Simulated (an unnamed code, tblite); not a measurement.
Series TiCl2X2: gap (eV) at several levels, gas phase, relaxed structures; the unnamed code, xTB through tblite. Names give formal oxidation states. The structures are stationary points that may keep the symmetry of their start.

```json
{"species": "TiBr2Cl2", "state": "singlet", "geometry": "PBE-D4/def2-SVP", "GFN2-xTB": "2.39", "PBE-D4/def2-TZVP": "3.11", "r2SCAN-D4/def2-TZVP": "3.42", "PBE0-D4/def2-SVP": "4.98", "PBE0-D4/def2-TZVP": "5.11"}
{"species": "TiF2Cl2 (TiCl2F2)", "state": "singlet", "geometry": "B3LYP-D4/def2-SVP", "GFN2-xTB": "3.11", "PBE-D4/def2-TZVP": "4.01", "r2SCAN-D4/def2-TZVP": "4.38", "PBE0-D4/def2-SVP": "6.06", "PBE0-D4/def2-TZVP": "6.24"}
{"species": "TiH2Cl2", "state": "singlet", "geometry": "r2SCAN-D4/def2-TZVP", "GFN2-xTB": "2.14", "PBE-D4/def2-TZVP": "3.15", "r2SCAN-D4/def2-TZVP": "3.70", "PBE0-D4/def2-SVP": "5.92", "PBE0-D4/def2-TZVP": "5.90"}
{"species": "Ti(OH)2Cl2 (TiCl2O2H2)", "state": "singlet", "geometry": "r2SCAN-D4/def2-SVP", "GFN2-xTB": "3.18", "PBE-D4/def2-TZVP": "3.91", "r2SCAN-D4/def2-TZVP": "4.31", "PBE0-D4/def2-SVP": "6.06", "PBE0-D4/def2-TZVP": "6.20"}
{"species": "Ti(OiPr)2Cl2 (C6H14Cl2O2Ti)", "state": "singlet", "geometry": "PBE-D4/def2-SVP", "GFN2-xTB": "3.37", "PBE-D4/def2-TZVP": "3.92", "r2SCAN-D4/def2-TZVP": "4.27", "PBE0-D4/def2-SVP": "6.12", "PBE0-D4/def2-TZVP": "6.21"}
```

**Question.** Estimate the column for GFN1-xTB.

**Answer.** TiBr2Cl2 2.32; TiF2Cl2 (TiCl2F2) 2.99; TiH2Cl2 1.83; Ti(OH)2Cl2 (TiCl2O2H2) 3.05; Ti(OiPr)2Cl2 (C6H14Cl2O2Ti) 3.10.

Over the 5 species that have every level, the mean is 2.66 at GFN1-xTB, 2.84 at GFN2-xTB, 3.62 at PBE-D4/def2-TZVP, 4.02 at r2SCAN-D4/def2-TZVP, 5.83 at PBE0-D4/def2-SVP, 5.93 at PBE0-D4/def2-TZVP. Orbital gaps grow with the share of exact exchange and aren't one observable across functionals.

Cost: on AMD EPYC 7R13 or Arm Neoverse V2, r2SCAN-D4/def2-SVP relaxation in the unnamed code (7 atoms), 50 s on 4 threads. The hosts were shared, and the unnamed code was a development build.
